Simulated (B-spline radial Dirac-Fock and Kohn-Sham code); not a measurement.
Np: non-radiative channels of the M1 vacancy

System: the Np atom, [Rn] 5f4 6d1 7s2.

Level of theory: independent-particle radiative and Coulomb Auger rates from relativistic LDA hole-state orbitals, with Dirac-Fock energies; an atomic code on a B-spline grid. Kinetic energies are configuration averages from the vacuum level; the two-hole energies are estimated from single-hole states.

```tsv
transition	kinetic energy (eV)	width (meV)	share (%)
M1-M2O1	3.31	318	1.6
M1-M2O2	73.27	327	1.7
M1-M2O3	133.0	388	2.0
M1-M3N3	167.3	817	4.1
M1-M2O4	238.6	215	1.1
M1-M2O5	247.8	279	1.4
M1-M4N1	334.3	533	2.7
M1-M3N4	436.7	199	1.0
M1-M3N5	483.3	518	2.6
M1-M5N1	519.7	726	3.7
M1-M4N3	754.9	192	1.0
M1-M3N6	841.0	4230	21.4
M1-M3N7	853.8	5100	25.8
M1-M3O1	933.6	235	1.2
M1-M5N3	940.7	243	1.2
M1-M3O2	1002.9	241	1.2
M1-M4N5	1071.7	224	1.1
M1-M5N4	1210.7	258	1.3
M1-M5N5	1258.3	346	1.7
M1-M4N6	1432.7	204	1.0
M1-M4N7	1442.7	193	1.0
M1-M5N6	1615.7	245	1.2
M1-M5N7	1629.4	365	1.8
M1-N1N5	3424.6	202	1.0
```

Coster-Kronig rates are the weakest part of this model and often come out 1.5 to 2.5 times too large. The listed channels hold 84 % of the non-radiative rate. Summed by principal shells, of 19.8 eV in all: MMN 74.3 %, MMO 15.4 %, MNN 6.3 %, MMP 1.8 %, MNO 1.7 %.

Values without a named source are computed, but for edge energies of neutral atoms, which are taken from tables.
